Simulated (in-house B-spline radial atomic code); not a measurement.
# Pa VII (Pa6+): [Xe] 4f14 5d10 6s2 6p5

Computed with a B-spline radial code for spherical atoms: Dirac-Kohn-Sham LDA PW92, spherical fractional occupations, Fermi nucleus of rms radius 5.69952 fm.

Z_r = [3n² - l(l+1)]/(2<r>); Z_e = n√(-2ε); the last column is Slater's effective charge. Values are occupation-weighted means over j. An effective charge above Z reflects the relativistic contraction of the inner shells.

| shell | electrons | ε (eV) | <r> (bohr) | Z_r | Z_e | Slater |
| --- | --- | --- | --- | --- | --- | --- |
| 1s | 2 | -112620 | 0.01389 | 107.99 | 90.98 | 90.70 |
| 2s | 2 | -21007 | 0.05754 | 104.28 | 78.59 | 86.85 |
| 2p | 6 | -17863 | 0.05335 | 93.73 | 72.47 | 86.85 |
| 3s | 2 | -5336 | 0.1498 | 90.15 | 59.41 | 79.75 |
| 3p | 6 | -4444.4 | 0.1528 | 81.81 | 54.22 | 79.75 |
| 3d | 10 | -3519.6 | 0.1403 | 74.86 | 48.25 | 69.85 |
| 4s | 2 | -1401.5 | 0.326 | 73.62 | 40.60 | 63.25 |
| 4p | 6 | -1105.4 | 0.3486 | 65.98 | 36.05 | 63.25 |
| 4d | 10 | -763.79 | 0.3645 | 57.61 | 29.97 | 51.85 |
| 4f | 14 | -419.1 | 0.3626 | 49.64 | 22.20 | 40.45 |
| 5s | 2 | -363.74 | 0.6813 | 55.04 | 25.85 | 33.35 |
| 5p | 6 | -270.82 | 0.7611 | 47.95 | 22.31 | 33.35 |
| 5d | 10 | -162.11 | 0.8969 | 38.47 | 17.26 | 19.85 |
| 6s | 2 | -109.47 | 1.437 | 37.59 | 17.02 | 13.60 |
| 6p | 5 | -83.783 | 1.669 | 31.75 | 14.89 | 13.60 |

The least bound orbital is 6p3/2 at -80.25 eV, and it is also the most diffuse (<r> = 1.723 bohr).

Spin-orbit splittings of the orbital energies (j = l + 1/2 above j = l - 1/2 when positive): 2p 3621 eV, 3p 831.7 eV, 3d 169.9 eV, 4p 215.9 eV, 4d 39.87 eV, 4f 10.29 eV, 5p 50.98 eV, 5d 7.652 eV, 6p 10.58 eV.

For the 1s electron the small component carries 12.4 % of the norm, the zero-frequency Breit interaction raises the level by 491.4 eV, self-energy by 334.5 eV, and vacuum polarisation lowers it by 82.11 eV.

The calculation behind this took 2 s of wall time on one thread (processor not recorded).
